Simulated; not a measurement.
Results of a calculation; reference values are marked as such.
Species: Pm4+. Configuration: [Xe] 4f3. Code: a radial shooting solver on a logarithmic mesh with Libxc functionals. Model: scalar-relativistic Kohn-Sham, LDA (Slater exchange, Perdew-Wang correlation), spin-unpolarised, spherical densities, finite nucleus; Fermi nuclear charge, rms radius 4.962 fm.

Normalised radial functions P(r) = r R(r), r in bohr:

```
   r/bohr * 4d (the largest magnitude, 1.32, reaches the edge; | marks zero)
 0.004183                             *
 0.006496                             *
  0.01017                             *
  0.01579                             *
  0.02471                             |*
  0.03836                             | *
  0.05957                             |     *
  0.09324                             |          *
   0.1448                             |               *
   0.2248                             |         *
   0.3518                  *          |
   0.5463  *                          |
    0.855        *                    |
    1.328                      *      |
    2.061                            *|
    3.226                             *
     5.01                             *
    7.841                             *
```

4d: eigenvalue -174.28 eV, 1 radial node at r = 0.286 bohr, <r> = 0.680 bohr, 90 % of the charge inside 1.02 bohr.

Time and hardware: the calculation behind this took 0.13 s of wall time on one thread (processor not recorded).
